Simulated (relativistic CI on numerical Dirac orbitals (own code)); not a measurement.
# Level scheme of Hs101+

Calculated at this level of theory: Dirac-Coulomb-Breit CI, separate exchange-only KLI orbitals for each configuration, model QED, unscaled Slater integrals (own radial code, finite nucleus).

Configuration list (outside the closed core 1s2): 2s²2p³, 2s2p⁴, 2p⁵, 2s²2p²3s, 2s²2p²3p, 2s²2p²3d, 2p⁴3s, 2p⁴3p, 2s2p³3s, 2p⁴3d, 2s2p³3p, 2s²2p²4s, 2s²2p²4p, 2s2p³3d, 2s²2p²4d, 2s²2p3s². Levels of other configurations are missing.

The lowest level is 2s²2p³ ²P°3/2, with 50 % of that term; Hund's rules for 2s²2p³ give ⁴S° with J = 3/2, of which the calculation keeps J, while another term leads.

```
No.      Configuration  Term    J   E (eV)    %  Next component (%)     jj configuration (%)
  1             2s²2p³   ²P°  3/2      0.0   50              28 ²D°              2p3/2 (100)
  2             2s²2p³   ⁴S°  3/2   9085.4   56              44 ²D°      2p1/2 2p3/2^2 (100)
  3             2s²2p³   ²D°  5/2   9099.3  100                          2p1/2 2p3/2^2 (100)
  4             2s²2p³   ²P°  1/2   9206.6  100                          2p1/2 2p3/2^2 (100)
  5          2s2p⁴(3P)    ⁴P  5/2   9719.4   67               32 ²D         2s 2p3/2^2 (100)
  6          2s2p⁴(1S)    ²S  1/2   9911.1   66               23 ⁴P         2s 2p3/2^2 (100)
  7          2s2p⁴(3P)    ²P  3/2   9914.1   55               34 ²D         2s 2p3/2^2 (100)
  8          2p²(3P)3s    ⁴P  1/2  17921.7   45               33 ²S         2p1/2^2 3s (100)
  9          2p²(1S)3p   ²P°  1/2  18112.8   48              37 ⁴D°      2p1/2^2 3p1/2 (100)
 10             2s²2p³   ²P°  3/2  18351.1   50              28 ²D°             2p3/2^3 (99)
 11          2s2p⁴(3P)    ⁴P  3/2  18880.4   87                8 ²D   2s 2p1/2 2p3/2^3 (100)
 12          2s2p⁴(1D)    ²D  5/2  18918.3   67               32 ⁴P   2s 2p1/2 2p3/2^3 (100)
 13          2s2p⁴(1D)    ²D  3/2  19059.9   58               41 ²P   2s 2p1/2 2p3/2^3 (100)
 14          2s2p⁴(3P)    ²P  1/2  19062.1   66               34 ⁴P   2s 2p1/2 2p3/2^3 (100)
 15                2p⁵   ²P°  3/2  19763.2   99                                 2p3/2^3 (99)
 16          2p²(1S)3p   ²P°  3/2  20807.0   37              19 ⁴D°      2p1/2^2 3p3/2 (100)
 17          2p²(1S)3d    ²D  3/2  20940.9   44               31 ⁴F      2p1/2^2 3d3/2 (100)
 18          2p²(1S)3d    ²D  5/2  21503.8   38               17 ⁴D      2p1/2^2 3d5/2 (100)
 19          2p²(3P)4s    ⁴P  1/2  27002.7   44               33 ²S          2p1/2^2 4s (99)
 20          2p²(3P)3s    ⁴P  3/2  27054.3   88                9 ²P     2p1/2 2p3/2 3s (100)
 21          2p²(1D)3s    ²D  5/2  27065.8   66               34 ⁴P     2p1/2 2p3/2 3s (100)
 22          2p²(3P)3s    ²P  1/2  27071.9   66               33 ⁴P      2p1/2 2p3/2 3s (99)
 23          2p²(1S)4p   ²P°  1/2  27080.2   48              37 ⁴D°      2p1/2^2 4p1/2 (100)
 24          2p²(1D)3s    ²D  3/2  27080.9   64               35 ²P     2p1/2 2p3/2 3s (100)
 25          2p²(3P)3p   ⁴P°  1/2  27236.6   50              28 ⁴D°  2p1/2 2p3/2 3p1/2 (100)
 26          2p²(3P)3p   ⁴D°  3/2  27239.4   52              24 ²D°  2p1/2 2p3/2 3p1/2 (100)
 27          2p²(1D)3p   ²F°  5/2  27245.1   51              30 ²D°  2p1/2 2p3/2 3p1/2 (100)
 28          2p²(1D)3p   ²P°  3/2  27354.9   43              24 ²D°   2p1/2 2p3/2 3p1/2 (99)
 29  2s2p³(2P°)<3P°>3s   ⁴P°  5/2  27625.2   50              23 ⁶S°        2s 2p3/2 3s (100)
 30  2s2p³(2P°)<3P°>3s   ²P°  3/2  27682.6   35              23 ⁴S°         2s 2p3/2 3s (99)
```

Energies count from the lowest computed level; ° marks odd parity. Percentages are summed over parent terms; the parents shown are those of the largest component, closed shells are left out there, and <> holds an intermediate term. Filled j subshells are mostly left out of the jj labels.

The mean weight of the leading LS term, summed over parents, in these 30 levels is 60 %, and that of the leading jj configuration (from the same eigenvectors) 100 %, so jj coupling describes them better and the LS labels are nominal.

At this charge energies of transitions that change n are usually good to better than 1 %, and those within a shell (Δn = 0) to a few per cent.

LS names give the leading component of a level, which can be under half, so a name can repeat, a term be missing and a line seem to break the LS rules.

Cost: the calculation behind this took 1 s of wall time on one thread (processor not recorded).
